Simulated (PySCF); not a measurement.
**NMR data sheet: C8H16N2**

| Item | Value |
| --- | --- |
| Formula | C8H16N2 |
| SMILES | C[C@@H]1CCCN(C2CC2)N1 |
| InChI | InChI=1S/C8H16N2/c1-7-3-2-6-10(9-7)8-4-5-8/h7-9H,2-6H2,1H3/t7-/m1/s1 |
| Point group of the computed structure | C1 |
| Degrees of unsaturation | 2 |
| Carbon signals | 8 |
| Proton signals | 14 |

Atoms are numbered as in `[CH3:1][C@@H:2]1[CH2:3][CH2:4][CH2:5][N:6]([CH:7]2[CH2:8][CH2:9]2)[NH:10]1` (H(Xn): hydrogen on atom n). Ha(C3), Ha(C4), Ha(C5) are cis to C1 on the ring; Ha(C8), Ha(C9) are cis to N6 on the ring; Hb(C3), Hb(C4), Hb(C5) are trans to C1 on the ring; Hb(C8), Hb(C9) are trans to N6 on the ring.

How the numbers were obtained: geometry: GFN2-xTB, PBE0/pcSseg-1 with gauge-including orbitals, in PySCF 2.14.0 with density-fitted response routines (relativity neglected, single conformer, averaged over atoms made equivalent by symmetry, fast rotation or ring inversion, in vacuum).

Scale: $^{1}$H and $^{13}$C against TMS; NH3 for $^{15}$N (reference shieldings calculated alike).

| carbon | δC, type | δH (multiplicity) | HMBC from (2–3 bonds) | span of the C tensor (ppm) |
| --- | --- | --- | --- | --- |
| C1 | 22.3, CH3 | 0.98 (d) | H(C2), Hb(C3), Ha(C3) | 45 |
| C2 | 56.1, CH | 2.82 (m) | Hb(C4), Ha(C4), Hb(C3), H(C1), Ha(C3) | 31 |
| C3 | 38.8, CH2 | Ha(C3) 0.47 (m); Hb(C3) 1.59 (m) | Hb(C5), H(C2), Hb(C4), Ha(C5), Ha(C4), H(C1) | 30 |
| C4 | 30.1, CH2 | Hb(C4) 1.92 (m); Ha(C4) 1.70 (m) | Hb(C5), H(C2), Ha(C5), Hb(C3), Ha(C3) | 10 |
| C5 | 58.9, CH2 | Hb(C5) 2.94 (m); Ha(C5) 1.87 (m) | H(C7), Hb(C4), Ha(C4), Hb(C3), Ha(C3) | 55 |
| C7 | 40.7, CH | 2.37 (m) | Hb(C5), Ha(C5), Ha(C8), Hb(C8), Ha(C9), Hb(C9) | 108 |
| C8 | 1.4, CH2 | Hb(C8) 0.32 (m); Ha(C8) 1.46 (m) | H(C7), Ha(C9), Hb(C9) | 57 |
| C9 | -3.5, CH2 | Hb(C9) -0.17 (m); Ha(C9) 0.27 (m) | H(C7), Ha(C8), Hb(C8) | 56 |

Other nuclei:
| atoms | nucleus | environment | δ (ppm) | σ (ppm) |
| --- | --- | --- | --- | --- |
| H(N10) | $^{1}$H | hydrogen on a nitrogen bonded to O or N | 0.21 | 31.51 |
| N10 | $^{15}$N | nitrogen bonded to O or N | 121.2 | 146.5 |
| N6 | $^{15}$N | nitrogen bonded to O or N | 101.8 | 165.9 |

1. Carbon types of the structure: 2 × CH, 5 × CH2, 1 × CH3, leaving 1 H on heteroatoms.
2. δC 58.9: sp3 CH2 bonded to N; pulled downfield by the heteroatom.
3. δC 40.7, 1.4, -3.5: three-membered-ring carbon.
4. δC 22.3: methyl carbon; saturated and bonded to C and H only.
5. δH 2.37, 1.46, 0.32, 0.27, -0.17: hydrogen on a three-membered-ring carbon.
6. δH 0.21: hydrogen on a nitrogen bonded to O or N; exchangeable, gas-phase position.

OH and NH positions are those of a molecule without intermolecular hydrogen bonds; in solution they move with solvent, concentration and temperature, and exchange usually removes their couplings. Shifts are as computed. Against solution values, carbons near 30 ppm lie about +3 ppm off and those near 130 ppm about +5 ppm. Of 1211 compounds with measured shifts, 218 miss one by over three times the rms of a fit or turn the order of signals round; such compounds aren't used in these exercises. Experimental scales use liquid or dissolved standards, which lie at an offset from isolated NH3 (liquid NH3: subtract about 20 ppm). No couplings were computed; multiplicities are counted from neighbouring protons, with m where these are inequivalent, close in shift, in a saturated or five-membered ring or joined by F or P, and br s for small geminal =CH2 splittings.

The PBE0/pcSseg-1 NMR shielding run behind this (26 atoms in its input) took 3.2 min of wall time on one thread (processor not recorded).
